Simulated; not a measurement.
All-electron atom: Md2+ in [Rn] 5f11 6d1 7p1 (not the ground configuration). Method: Dirac Kohn-Sham, PBE, spin-unpolarised, spherical densities, finite nucleus; open shells fill j = l - 1/2 first; Fermi nuclear charge, rms radius 5.89 fm (estimated from 0.836 A^(1/3) + 0.57 fm); computed with a radial shooting solver on a logarithmic mesh with Libxc functionals.

Normalised radial functions P(r) = r R(r) (large component), r in bohr:

```
   r/bohr * 6p1/2, o 6p3/2 (the largest magnitude, 1.03, reaches the edge; | marks zero, & curves that meet)
0.0005839                             &
0.0006852                             &
0.0008041                             &
0.0009512                             o*
 0.001116                             o*
  0.00131                             o*
 0.001537                             o*
 0.001804                             o*
 0.002117                             o*
 0.002484                             o*
 0.002915                             o*
 0.003449                             o *
 0.004047                             |o*
 0.004749                             |o*
 0.005573                             |o*
  0.00654                             |o *
 0.007675                             |o *
 0.009007                             | o *
  0.01057                             | o *
   0.0125                             |  o *
  0.01467                             |  o *
  0.01722                             |   o*
  0.02021                             |   o*
  0.02371                             |    &
  0.02783                             |    &
  0.03265                             |  *o
  0.03832                             | * o
  0.04533                             * o
   0.0532                          *  |o
  0.06243                        *  o |
  0.07326                      *  o   |
  0.08597                      *o     |
   0.1009                       &     |
   0.1184                        o *  |
   0.1389                          o  |*
   0.1643                             | o   *
   0.1929                             |     o   *
   0.2263                             |        o*
   0.2656                             |     * o
   0.3117                            *|   o
   0.3658                    *      o |
   0.4292               *    o        |
   0.5037               *o            |
   0.5958                 o   *       |
   0.6992                       o     |  *
   0.8206                             |   o         *
   0.9629                             |             o        *
     1.13                             |                    o     *
    1.326                             |                        o*
    1.556                             |                     * o
    1.826                             |               *   o
     2.16                             |         *    o
    2.535                             |     *   o
    2.975                             |  * o
    3.491                             |* o
    4.097                             *o
    4.808                             &
    5.642                             &
    6.621                             &
    7.832                             &
    9.191                             &
    10.79                             &
    12.66                             &
```

6p1/2: eigenvalue -62.148 eV, 4 radial nodes at r = 0.0443, 0.132, 0.305, 0.673 bohr, <r> = 1.33 bohr, 90 % of the charge inside 1.91 bohr. 6p3/2: eigenvalue -44.861 eV, 4 radial nodes at r = 0.0554, 0.155, 0.349, 0.772 bohr, <r> = 1.58 bohr, 90 % of the charge inside 2.28 bohr.

Time and hardware: the calculation behind this took 0.21 s (wall time) on one thread (processor not recorded).
